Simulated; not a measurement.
Gd, 64 electrons, occupied as [Kr] 4d10 4f7 5s2 5p5.5 5d1 6s2 6p0.5 (fractional occupations, a model configuration).

Calculated with a radial shooting solver on a logarithmic mesh with Libxc functionals: scalar-relativistic Kohn-Sham, HCTH/407, spin-polarised, spherical densities, point nucleus; open shells are filled with parallel spins first (spin-orbit coupling, left out, can overturn this in heavy ions).

Energy parts (hartree):
part                       energy
total                 -11277.8107
kinetic                12109.4771
electron-nucleus      -27504.0791
Hartree                 4372.7338
exchange-correlation    -255.9425

Orbitals (lengths in bohr, moments of r in powers of bohr; <r^-3> diverges for s and p1/2):
orbital,occ.,eigenvalue (hartree),<1/r>,<r^-3>
1s up,1,-1840.920,71.63,-
1s down,1,-1840.919,71.63,-
2s up,1,-304.3518,16.62,-
2s down,1,-304.3462,16.62,-
2p up,3,-270.9723,15.52,11430
2p down,3,-270.9675,15.52,11430
3s up,1,-67.63710,6.098,-
3s down,1,-67.52310,6.106,-
3p up,3,-57.29055,5.734,2397
3p down,3,-57.17651,5.742,2405
3d up,5,-43.62395,5.443,323.8
3d down,5,-43.53569,5.451,324.9
4s up,1,-13.81565,2.573,-
4s down,1,-13.55890,2.571,-
4p up,3,-10.40140,2.366,536.9
4p down,3,-10.14587,2.364,535.5
4d up,5,-5.67630,2.087,60.72
4d down,5,-5.41952,2.084,60.48
5s up,1,-2.00710,1.010,-
5s down,1,-1.83744,0.9878,-
5p up,3,-1.15794,0.8590,77.67
5p down,2.5,-1.02144,0.8330,71.42
4f up,7,-0.54556,1.552,8.372
4f down,0,-0.30338,1.511,8.022
6s up,1,-0.19713,0.3403,-
5d up,1,-0.18197,0.5379,3.909
6s down,1,-0.15967,0.3112,-
5d down,0,-0.11094,0.4814,2.981
6p up,0.5,-0.07518,0.2458,5.369
6p down,0,-0.06316,0.2104,3.349

The highest occupied level is 6p up at -2.046 eV. The configuration is held as typed, so some empty levels lie below it. Summed over all electrons, <r^2> = 90.89 bohr^2, which gives a Langevin (diamagnetic) susceptibility term of -72 x 10^-6 cm^3/mol. The density falls to 0.001 e/bohr^3 at r = 5.33 bohr. Spin moment in Bohr magnetons: 9.

The calculation behind this took 0.51 s on one thread (processor not recorded).
